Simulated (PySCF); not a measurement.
BiCl2, charge +1, singlet, at a GFN2-xTB geometry (such geometries of metal compounds can be far from the true shape) (core potentials on Bi); M062X/def2-SVP, SS(V)PE(water) in PySCF.

The PySCF input:
```python
from pyscf import gto, scf, dft, solvent

mol = gto.M(
    atom='''
Bi    0.30241165    0.06957702    0.36408740
Cl    0.54943224    0.17443041   -2.02413652
Cl   -2.02591265   -0.51412999    0.24653333
''',
    basis='def2-svp',
    ecp={'Bi': 'def2-svp'},
    charge=1,
    verbose=4,
)

mf = dft.RKS(mol)
mf.xc = 'm062x'
mf = mf.PCM()
mf.with_solvent.method = 'SS(V)PE'
mf.with_solvent.eps = 78.3553
mf.kernel()
```

Q: Write the output that PySCF gives for this input, abridged.

A: 
```
PySCF version 2.14.0

[INPUT] verbose = 4
[INPUT] num. atoms = 3
[INPUT] num. electrons = 56
[INPUT] charge = 1
[INPUT] spin (= nelec alpha-beta = 2S) = 0
[INPUT] symmetry False subgroup None
[INPUT] Mole.unit = angstrom
[INPUT] Symbol           X                Y                Z      unit          X                Y                Z       unit  Magmom
[INPUT]  1 Bi     0.302411650000   0.069577020000   0.364087400000 AA    0.571475195378   0.131481512363   0.688025471405 Bohr   0.0
[INPUT]  2 Cl     0.549432240000   0.174430410000  -2.024136520000 AA    1.038276457606   0.329625702696  -3.825063661530 Bohr   0.0
[INPUT]  3 Cl    -2.025912650000  -0.514129990000   0.246533330000 AA   -3.828420060792  -0.971564873525   0.465880474277 Bohr   0.0

nuclear repulsion = 215.86287295878
number of shells = 26
number of NR pGTOs = 133
number of NR cGTOs = 62
basis = def2-svp
ecp = {'Bi': 'def2-svp'}

******** <class 'pyscf.solvent._attach_solvent.PCMRKS'> ********
method = PCMRKS
initial guess = minao
damping factor = 0
level_shift factor = 0
DIIS = <class 'pyscf.scf.diis.CDIIS'>
diis_start_cycle = 1
diis_space = 8
diis_damp = 0
SCF conv_tol = 1e-09
SCF conv_tol_grad = None
SCF max_cycles = 50
direct_scf = True
direct_scf_tol = 1e-13
XC library pyscf.dft.libxc version 7.1.2
    S. Lehtola, C. Steigemann, M. J. T. Oliveira, and M. A. L. Marques,  SoftwareX 7, 1–5 (2018)
XC functionals = m062x
    Y. Zhao and D. G. Truhlar,  Theor. Chem. Acc. 120, 215 (2008)
    Y. Zhao and D. G. Truhlar,  Theor. Chem. Acc. 120, 215 (2008)
radial grids:
    Treutler-Ahlrichs [JCP 102, 346 (1995); DOI:10.1063/1.469408] (M4) radial grids

becke partition: Becke, JCP 88, 2547 (1988); DOI:10.1063/1.454033
pruning grids: <function nwchem_prune>
grids dens level: 3
symmetrized grids: False
atomic radii adjust function: <function treutler_atomic_radii_adjust>
small_rho_cutoff = 0
******** <class 'pyscf.solvent.pcm.PCM'> (In testing) ********

WARN: PCM is an experimental feature. It is still in testing.
Features and APIs may be changed in the future.

lebedev_order = 29 (302 grids per sphere)
eps = 78.3553
frozen = False
Set gradient conv threshold to 3.16228e-05
Initial guess from minao.
tot grids = 61208
PCM E_diel = -0.236746382195579
Solvent Energy = -0.236746382195579
init E= -1108.2943126375
  HOMO = -0.470045842623975  LUMO = -0.425662463209399  gap/eV = 1.20773
PCM E_diel = -0.101555207872847
Solvent Energy = -0.101555207872847
cycle= 1 E= -1133.5736540719  delta_E= -25.3  |g|= 1.75  |ddm|= 12.9
  HOMO = -0.32138123855372  LUMO = -0.0382151133081621  gap/eV = 7.70534
PCM E_diel = -0.205863757095226
Solvent Energy = -0.205863757095226
cycle= 2 E= -1133.93270793795  delta_E= -0.359  |g|= 1.49  |ddm|= 5.05
  HOMO = -0.390546847752333  LUMO = -0.143832707336095  gap/eV = 6.71343
PCM E_diel = -0.124363025033059
Solvent Energy = -0.124363025033059
cycle= 3 E= -1134.45383790369  delta_E= -0.521  |g|= 0.102  |ddm|= 2.12
  HOMO = -0.414017868403138  LUMO = -0.15443139063548  gap/eV = 7.06371
PCM E_diel = -0.124953149449982
Solvent Energy = -0.124953149449982
cycle= 4 E= -1134.45691575227  delta_E= -0.00308  |g|= 0.0374  |ddm|= 0.293
  HOMO = -0.406671325225712  LUMO = -0.153195561105072  gap/eV = 6.89743
PCM E_diel = -0.122965241623693
Solvent Energy = -0.122965241623693
cycle= 5 E= -1134.457344791  delta_E= -0.000429  |g|= 0.00733  |ddm|= 0.0656
  HOMO = -0.407796332806283  LUMO = -0.152944916979109  gap/eV = 6.93486
PCM E_diel = -0.123361764436302
Solvent Energy = -0.123361764436302
cycle= 6 E= -1134.45738052004  delta_E= -3.57e-05  |g|= 0.00178  |ddm|= 0.0173
  HOMO = -0.407450485552113  LUMO = -0.152903091015141  gap/eV = 6.92659
PCM E_diel = -0.123359470568683
Solvent Energy = -0.123359470568683
cycle= 7 E= -1134.45738367213  delta_E= -3.15e-06  |g|= 0.000635  |ddm|= 0.00552
  HOMO = -0.407463247625887  LUMO = -0.152951754538407  gap/eV = 6.92561
PCM E_diel = -0.123336988027588
Solvent Energy = -0.123336988027588
cycle= 8 E= -1134.45738407187  delta_E= -4e-07  |g|= 0.00012  |ddm|= 0.00205
  HOMO = -0.407459110843856  LUMO = -0.152937441031106  gap/eV = 6.92589
PCM E_diel = -0.123335270716639
Solvent Energy = -0.123335270716639
cycle= 9 E= -1134.45738409123  delta_E= -1.94e-08  |g|= 1.24e-05  |ddm|= 0.000588
  HOMO = -0.407459873832754  LUMO = -0.152937178480492  gap/eV = 6.92592
PCM E_diel = -0.123335137843668
Solvent Energy = -0.123335137843668
cycle= 10 E= -1134.45738409133  delta_E= -1.04e-10  |g|= 4.55e-06  |ddm|= 5.33e-05
  HOMO = -0.40746017859221  LUMO = -0.152937264571051  gap/eV = 6.92592
PCM E_diel = -0.123335040916402
Solvent Energy = -0.123335040916402
Extra cycle  E= -1134.45738409133  delta_E= -1.59e-12  |g|= 3.42e-06  |ddm|= 1.15e-05
converged SCF energy = -1134.45738409133
```
